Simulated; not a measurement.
Reactions of CH5NOSW (`[CH3][W]([NH2])(=[O])=[S]`).

Isolated molecules relaxed with PBE0-D4/def2-TZVP; ΔE leaves out vibrations. CCSD(T)/CBS adds triple-zeta CCSD(T) − MP2 to the extrapolated MP2 energy (def2 sets, frozen cores). This one scheme is used for every species. Functionals use def2-TZVPP. Elements past krypton have def2 core potentials. For W outer-core shells are correlated without core-valence functions, which leaves a few kJ/mol of doubt a bond. One conformer a species, not always the lowest.

| reaction | B97M-V (kJ/mol) | CCSD/CBS(def2) (kJ/mol) | CCSD(T)/CBS(def2) (kJ/mol) |
| --- | --- | --- | --- |
| `[CH3][W]([NH2])(=[O])=[S]` + H₂O → `[CH3][W](=[O])([OH])=[S]` + NH₃ | -31 | -17 | -17 |
| `[CH3][W]([NH2])(=[O])=[S]` + CH₃OH → `C[O][W]([NH2])(=[O])=[S]` + CH₄ | -131 | -111 | -114 |
| `[CH3][W]([NH2])(=[O])=[S]` + NH₃ → `[NH2][W]([NH2])(=[O])=[S]` + CH₄ | -82 | -73 | -74 |
| `[CH3][W]([NH2])(=[O])=[S]` + HCl → `[CH3][W](=[O])(=[S])[Cl]` + NH₃ | -51 | -41 | -44 |
| `[CH3][W]([NH2])(=[O])=[S]` + HCl → `[NH2][W](=[O])(=[S])[Cl]` + CH₄ | -150 | -131 | -135 |
| `[CH3][W]([NH2])(=[O])=[S]` + H₂O → `[NH2][W](=[O])([OH])=[S]` + CH₄ | -118 | -95 | -96 |
| `[CH3][W]([NH2])(=[O])=[S]` + H–F → `[CH3][W](=[O])([F])=[S]` + NH₃ | -58 | -34 | -33 |
| `[CH3][W]([NH2])(=[O])=[S]` + H–F → `[NH2][W](=[O])([F])=[S]` + CH₄ | -155 | -122 | -122 |

Largest T1 diagnostic: 0.023, for `[CH3][W](=[O])([F])=[S]`.

Wall times of runs on species here: PBE0-D4/def2-TZVP vibrational analysis (14 runs), 0.8 s to 2.4 min each. They ran on 2 to 4 threads of various AMD EPYC and Arm Neoverse processors (where recorded), plus one NVIDIA H100 GPU for one of the runs. Some shared hosts and GPUs; development build.
